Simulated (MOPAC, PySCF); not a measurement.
C$_{9}$H$_{10}$SSi, SMILES `Cc1cc2sccc2cc1[SiH3]`, neutral singlet in the gas phase. 

Z-matrix (Å, degrees):
```
C
C 1 1.3970
H 2 1.0936 1 120.17
C 2 1.4075 3 118.73 1 180.00
C 4 1.4176 2 118.22 3 180.00
C 5 1.4004 4 121.44 2 0.00
H 6 1.0926 5 120.31 4 180.00
C 6 1.3941 7 119.95 5 -180.00
C 4 1.4417 2 129.89 3 0.00
C 9 1.3623 4 112.68 2 180.00
H 10 1.0893 9 127.65 4 -180.00
H 9 1.0908 10 123.66 11 0.00
C 8 1.5089 6 119.82 7 0.00
H 13 1.0992 8 111.55 6 0.00
H 13 1.1032 14 107.71 8 -122.55
H 13 1.1032 14 107.71 15 -114.91
S 10 1.7488 11 119.18 9 180.00
Si 1 1.8812 2 118.75 3 0.00
H 18 1.4911 1 108.44 2 0.00
H 18 1.4939 19 108.92 3 -121.70
H 18 1.4939 19 108.92 20 -116.59
```
Charge 0, multiplicity 1.

All levels are single points at this geometry (B3LYP-D3(BJ)/def2-SVP); Pople sets use spherical d functions. Orbital energies aren't observables, and empty levels follow the basis.

```json
[
 {"level": "B3LYP-D3(BJ)/def2-TZVP in PySCF", "HOMO (eV)": "-6.14", "LUMO (eV)": "-1.05", "gap (eV)": "5.09", "dipole (D)": "0.54", "vertical IE, Delta-SCF (eV)": "7.88"},
 {"level": "M06-2X/def2-TZVP in PySCF", "HOMO (eV)": "-7.35", "LUMO (eV)": "-0.12", "gap (eV)": "7.23", "dipole (D)": "0.38", "vertical IE, Delta-SCF (eV)": "8.17"},
 {"level": "PBE-D3(BJ)/def2-TZVP in PySCF", "HOMO (eV)": "-5.45", "LUMO (eV)": "-1.72", "gap (eV)": "3.72", "dipole (D)": "0.62", "vertical IE, Delta-SCF (eV)": "7.77"},
 {"level": "B3LYP/3-21G in PySCF", "HOMO (eV)": "-6.02", "LUMO (eV)": "-0.69", "gap (eV)": "5.32", "dipole (D)": "0.25", "vertical IE, Delta-SCF (eV)": "–"},
 {"level": "B3LYP/6-31G* in PySCF", "HOMO (eV)": "-5.90", "LUMO (eV)": "-0.69", "gap (eV)": "5.21", "dipole (D)": "0.50", "vertical IE, Delta-SCF (eV)": "7.70"},
 {"level": "BP86/6-31G* in PySCF", "HOMO (eV)": "-5.29", "LUMO (eV)": "-1.48", "gap (eV)": "3.81", "dipole (D)": "0.55", "vertical IE, Delta-SCF (eV)": "–"},
 {"level": "HF/6-31G* in PySCF", "HOMO (eV)": "-7.99", "LUMO (eV)": "2.88", "gap (eV)": "10.87", "dipole (D)": "0.46", "vertical IE, Delta-SCF (eV)": "–"},
 {"level": "HF/STO-3G in PySCF", "HOMO (eV)": "-5.97", "LUMO (eV)": "6.32", "gap (eV)": "12.29", "dipole (D)": "0.07", "vertical IE, Delta-SCF (eV)": "–"},
 {"level": "AM1 in MOPAC", "HOMO (eV)": "-8.48", "LUMO (eV)": "-0.22", "gap (eV)": "8.26", "dipole (D)": "0.35", "vertical IE, Delta-SCF (eV)": "–"}
]
```
